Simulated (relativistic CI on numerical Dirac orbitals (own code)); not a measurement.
**One change at a time: Rg6+**

Base calculation: Dirac-Coulomb-Breit CI, separate exchange-only KLI orbitals for each configuration, QED by a radiative potential, unscaled Slater integrals.

CI space (outside the closed core [Xe] 4f14 5d10 5f14): 6s2 6p6 6d5, 6s2 6p6 6d4 7s, 6s2 6p6 6d4 6f, 6s2 6p6 6d4 7p, 6s2 6p6 6d3 7s 7p, 6s2 6p5 6d6, 6s2 6p6 6d4 8s, 6s2 6p6 6d4 8p, 6s2 6p6 6d4 7f, 6s 6p6 6d6, 6s2 6p6 6d3 7s2, 6s2 6p6 6d2 6f 7s2, 6s2 6p6 6d2 7s2 7p, 6s2 6p6 6d2 7s2 8s, 6s2 6p6 6d2 7s2 8p. Double excitations out of closed p, d and f shells are left out; levels of such configurations are missing from the list, as are those of other unlisted configurations, and high levels can miss mixing partners.

Variants: (1) valence Slater integrals scaled by 0.9; (2) QED terms removed; (3) one mean potential for all configurations. Shifts of the energy above 6s2 6p6 6d5 6S_5/2, in cm⁻¹, for the lowest level and the first level of each name with at least 55 % of one term (blank where a level changes its place among those of its configuration and J or its character, or is not in the variant):

```
                 Level      Base     Δ(1)    Δ(2)    Δ(3)
    6s2 6p6 6d5 6S_5/2       0.0      0.0     0.0     0.0
   6s2 6p6 6d5 2I_11/2   56895.8  -1278.1   -82.2  -328.7
   6s2 6p6 6d5 2I_13/2   63159.8  -1826.4   -78.2  -326.9
 6s2 6p6 6d4 7s 6D_3/2   64224.2   +304.7  -656.6  -541.0
 6s2 6p6 6d4 7s 6D_5/2   72554.4   +324.9  -641.6  -511.0
 6s2 6p6 6d4 7s 6D_7/2   77783.5    +73.2  -834.9  -593.3
   6s2 6p6 6d5 2H_11/2   93130.6  -1959.2  -180.9  -493.8
    6s2 6p6 6d5 2P_3/2  101570.0                   -186.4
6s2 6p6 6d4 7s 4H_11/2  106709.2  -1154.2  -901.4  -599.5
6s2 6p6 6d4 7s 4H_13/2  110893.0  -1383.2  -924.2  -593.0
 6s2 6p6 6d4 7s 4D_3/2  114133.4                   -555.6
    6s2 6p6 6d5 2P_1/2  114746.8  -4334.5  -237.8  -240.5
 6s2 6p6 6d4 7s 4D_1/2  121499.4  -2797.1  -864.7  -600.4
```

At this charge configurations can still be misplaced by up to about 7 % of their energy. Terms inside the open d or f shell come out 10 to 20 % too wide with unscaled integrals. Levels and lines within the n = 5 or 6 shells can be off by up to 10 % or somewhat more, and those that change n by about 2 %, since core polarisation is missing.

Ionisation energy from the two ground configurations alone: base 81.25 eV; valence Slater integrals scaled by 0.9 81.12 eV.

LS names give the leading component of a level, which can be under half, so a name can repeat, a term be missing and a line seem to break the LS rules.

Timing: 4 timed runs behind this needed 0.81 to 2.3 s of wall time each, on one thread of Arm Neoverse V2. The hosts were shared, so the times are rough.
